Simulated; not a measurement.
Reactions of H$_{8}$OSi$_{2}$Sn (`[SiH3][SiH2][O][SnH3]`).

Program: an electronic-structure code. Geometries: PBE0-D4/def2-TZVP. ΔE: electronic, gas phase. CCSD(T)/CBS adds triple-zeta CCSD(T) − MP2 to the extrapolated MP2 energy (def2 sets, frozen cores). This one scheme is used for every species. Functionals use def2-TZVPP. Elements past krypton have def2 core potentials. For I, Sb, Sn, Te outer-core shells are correlated without core-valence functions, which leaves a few kJ/mol of doubt a bond. One conformer a species, not always the lowest.

```json
{"reaction": "`[SiH3][SiH2][O][SnH3]` + HI → `[SnH3][I]` + `O[SiH2][SiH3]`", "CCSD(T)/CBS(def2) (kJ/mol)": "-76"}
{"reaction": "`[SiH3][SiH2][O][SnH3]` + `OCBCl` → `OCB[SiH3]` + `Cl[SiH2][O][SnH3]`", "CCSD(T)/CBS(def2) (kJ/mol)": "-2"}
{"reaction": "`[SiH3][SiH2][O][SnH3]` + `CCB(F)S` → `FB(S)[SiH2][SiH3]` + `CC[O][SnH3]`", "CCSD(T)/CBS(def2) (kJ/mol)": "201"}
{"reaction": "`[SiH3][SiH2][O][SnH3]` + `CC1=CO1` → `[SnH3][C]1=CO1` + `CO[SiH2][SiH3]`", "CCSD(T)/CBS(def2) (kJ/mol)": "?"}
{"reaction": "`[SiH3][SiH2][O][SnH3]` + `C=Cc1ccccc1` → `[SnH3][c]1ccccc1` + `C=CO[SiH2][SiH3]`", "CCSD(T)/CBS(def2) (kJ/mol)": "110"}
{"reaction": "`[SiH3][SiH2][O][SnH3]` + `[CH3][SbH][NH2]` → `[CH3][SbH][SiH3]` + `N[SiH2][O][SnH3]`", "CCSD(T)/CBS(def2) (kJ/mol)": "?"}
{"reaction": "`[SiH3][SiH2][O][SnH3]` + `C#C` → `C#[C][SnH3]` + `O[SiH2][SiH3]`", "CCSD(T)/CBS(def2) (kJ/mol)": "23"}
{"reaction": "`[SiH3][SiH2][O][SnH3]` + H₂Te → `[SiH3][SiH2][TeH]` + `[OH][SnH3]`", "CCSD(T)/CBS(def2) (kJ/mol)": "35"}
{"reaction": "`[SiH3][SiH2][O][SnH3]` + `OCF` → `FCO[SiH2][SiH3]` + `[OH][SnH3]`", "CCSD(T)/CBS(def2) (kJ/mol)": "28"}
{"reaction": "`[SiH3][SiH2][O][SnH3]` + `BN[SiH2]Cl` → `BN([SiH3])[SiH2]Cl` + `[SiH3][O][SnH3]`", "CCSD(T)/CBS(def2) (kJ/mol)": "?"}
```

Task: Fill in the missing values. (Best estimate.)

Result: the program gave: `[SiH3][SiH2][O][SnH3]` + `CC1=CO1` → `[SnH3][C]1=CO1` + `CO[SiH2][SiH3]`: +101.2 kJ/mol; `[SiH3][SiH2][O][SnH3]` + `[CH3][SbH][NH2]` → `[CH3][SbH][SiH3]` + `N[SiH2][O][SnH3]`: -122.6 kJ/mol; `[SiH3][SiH2][O][SnH3]` + `BN[SiH2]Cl` → `BN([SiH3])[SiH2]Cl` + `[SiH3][O][SnH3]`: -44.6 kJ/mol.

Largest T1 diagnostic: 0.029, for `CC1=CO1`, so its coupled-cluster energy is less sure.

Wall-clock times of runs on species here (2 to 16 atoms): PBE0-D4/def2-TZVPP single point (29 runs), 0.25 to 28 s each on 2 to 4 threads, plus one NVIDIA H100 GPU for 2 of the runs; PBE0-D4/def2-TZVP relaxation (29 runs), 1.4 s to 2.5 min each on 2 to 4 threads, plus one NVIDIA H100 GPU for 2 of the runs; CCSD(T)/def2-TZVPP single point (29 runs), 0.75 s to 8.7 min each on 2 to 4 threads, plus one NVIDIA H100 GPU for 4 of the runs; PBE0-D4/def2-TZVP vibrational analysis (25 runs), 1.5 s to 3.8 min each on 2 to 4 threads, plus one NVIDIA H100 GPU for 2 of the runs. They ran on various AMD EPYC and Arm Neoverse processors (where recorded). Some hosts and some GPUs were shared with other jobs. The program was a development build.
